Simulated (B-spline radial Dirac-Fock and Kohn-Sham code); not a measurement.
# Fr⁺: N4-O23O23 lines in intermediate coupling

System: the Fr⁺ ion, [Xe] 4f14 5d10 6s2 6p6.

Input of the calculation (task.json; shells as n, l, electrons):

```json
{"items": [{
  "Z": 87,
  "q": 1,
  "cfg": [[1, 0, 2], [2, 0, 2], [2, 1, 6], [3, 0, 2], [3, 1, 6], [3, 2, 10], [4, 0, 2], [4, 1, 6], [4, 2, 10], [4, 3, 14], [5, 0, 2], [5, 1, 6], [5, 2, 10], [6, 0, 2], [6, 1, 6]],
  "A": 223,
  "rrms": 5.6951,
  "do": ["binding", "quiet", "double"]
}]}
```

Run with: `python xray_run.py task.json out`

These are calculated numbers from an atomic code on a B-spline grid; the model is relaxed Dirac-Fock hole states (ΔSCF) with Breit and QED corrections and a finite nucleus. The two-hole levels come from diagonalising the Coulomb interaction among the jj configurations; intensities are independent-particle Coulomb rates. Kinetic energies are from the vacuum level. Correlation and solid-state effects are left out.

```
kinetic energy (eV)  J  leading jj holes (weight)  leading LS term (weight)
              207.8  0                O2O2 (1.00)                ³P0 (0.61)
              245.1  2                O2O3 (1.00)                ¹D2 (0.71)
              247.6  1                O2O3 (1.00)                ³P1 (1.00)
              278.1  0                O3O3 (1.00)                ¹S0 (0.61)
              282.8  2                O3O3 (1.00)                ³P2 (0.71)
```

The intensity is shared as follows: 245.1 eV 66.9 %, 282.8 eV 20.9 %, 207.8 eV 11.0 %, 247.6 eV 1.0 %, 278.1 eV 0.3 %.

The strongest line, by its leading LS label ¹D2, lies at 245.1 eV. The mean weight of the leading component is 1.00 in jj and 0.73 in LS coupling, so jj labels describe these levels better.
